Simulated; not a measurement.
Initial-state core-level shifts of neutral thorium when its valence configuration changes from [Rn] 6d2 7s2. Method: non-relativistic Kohn-Sham, PBEsol, spin-unpolarised, spherical densities, point nucleus; relativity is left out, which matters for an element this heavy; computed with a radial shooting solver on a logarithmic mesh with Libxc functionals. Shifts are changes of the shell-averaged eigenvalues in eV (positive: less bound); the change of the density at the nucleus, which sets a Mossbauer isomer shift, is in e/bohr^3, on a base of 5.255e+05.

5f1 6d2 7s1: 2s +7.190; 3p +7.510; 4s +7.359; 5d +6.654; density at nucleus -20.57
5f2 6d2: 2s +13.001; 3p +13.580; 4s +13.337; 5d +12.164; density at nucleus -35.34
6d1 7s2 7p1: 2s -3.090; 3p -3.073; 4s -3.056; 5d -3.016; density at nucleus +5.00
5f2 7s2: 2s +10.255; 3p +10.868; 4s +10.625; 5d +9.399; density at nucleus -20.27
5f2 7p2: 2s +8.440; 3p +9.055; 4s +8.810; 5d +7.585; density at nucleus -33.71
6d2.5 7s1.5: 2s +1.039; 3p +1.031; 4s +1.025; 5d +1.016; density at nucleus -5.96
6d2 7s1 7p1: 2s -0.909; 3p -0.913; 4s -0.914; 5d -0.908; density at nucleus -8.35
6d3.5 7s0.5: 2s +2.960; 3p +2.941; 4s +2.926; 5d +2.910; density at nucleus -15.88
5f1 6d1 7s2: 2s +5.362; 3p +5.698; 4s +5.553; 5d +4.845; density at nucleus -10.52

Time and hardware: 10 timed runs behind this took 0.18 to 0.2 s of wall time each (median 0.19 s), on one thread (processor not recorded).
